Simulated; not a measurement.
Effect of the nuclear size on neutral flerovium, [Rn] 5f14 6d10 7s2 7p2. Calculated with a radial shooting solver on a logarithmic mesh with Libxc functionals: Dirac Kohn-Sham, BLYP, spin-unpolarised, spherical densities, finite nucleus; open shells fill j = l - 1/2 first; Fermi nuclear charge, rms radius 6.1 fm. The rms radius is varied about that value; shifts are against it.

[
 {"rms radius (fm)": "5.005", "total energy shift (eV)": "-1130", "density at nucleus (e/bohr^3)": "5.093e+07", "1s1/2 shift (meV)": "-396000", "2s1/2 shift (meV)": "-86800", "5p1/2 shift (meV)": "-345", "6s1/2 shift (meV)": "-452", "6p1/2 shift (meV)": "-63.7", "7s1/2 shift (meV)": "-52.4", "7p1/2 shift (meV)": "1.15"},
 {"rms radius (fm)": "5.5604", "total energy shift (eV)": "-559", "density at nucleus (e/bohr^3)": "4.596e+07", "1s1/2 shift (meV)": "-196000", "2s1/2 shift (meV)": "-43000", "5p1/2 shift (meV)": "-172", "6s1/2 shift (meV)": "-224", "6p1/2 shift (meV)": "-31.6", "7s1/2 shift (meV)": "-25.9", "7p1/2 shift (meV)": "0.564"},
 {"rms radius (fm)": "6.1036", "total energy shift (eV)": "0", "density at nucleus (e/bohr^3)": "4.197e+07", "1s1/2 shift (meV)": "0.000", "2s1/2 shift (meV)": "0.000", "5p1/2 shift (meV)": "0.000", "6s1/2 shift (meV)": "0.000", "6p1/2 shift (meV)": "0.000", "7s1/2 shift (meV)": "0.000", "7p1/2 shift (meV)": "0.000"},
 {"rms radius (fm)": "6.4576", "total energy shift (eV)": "365", "density at nucleus (e/bohr^3)": "3.972e+07", "1s1/2 shift (meV)": "128000", "2s1/2 shift (meV)": "28000", "5p1/2 shift (meV)": "113", "6s1/2 shift (meV)": "146", "6p1/2 shift (meV)": "20.8", "7s1/2 shift (meV)": "16.9", "7p1/2 shift (meV)": "-0.364"},
 {"rms radius (fm)": "7.2816", "total energy shift (eV)": "1220", "density at nucleus (e/bohr^3)": "3.532e+07", "1s1/2 shift (meV)": "428000", "2s1/2 shift (meV)": "93300", "5p1/2 shift (meV)": "376", "6s1/2 shift (meV)": "485", "6p1/2 shift (meV)": "69.6", "7s1/2 shift (meV)": "56.1", "7p1/2 shift (meV)": "-1.20"}
]

Slopes of the eigenvalues against <r^2> in GHz/fm^2, as finite differences over the two radii next to the reference (eigenvalue slopes, not the field-shift constants of lines): 1s1/2 7280000, 2s1/2 1590000, 5p1/2 6370, 6s1/2 8290, 6p1/2 1180, 7s1/2 960, 7p1/2 -20.8.

Run times: 5 timed runs behind this needed 0.25 to 0.26 s of wall time each (median 0.26 s), on one thread (processor not recorded).
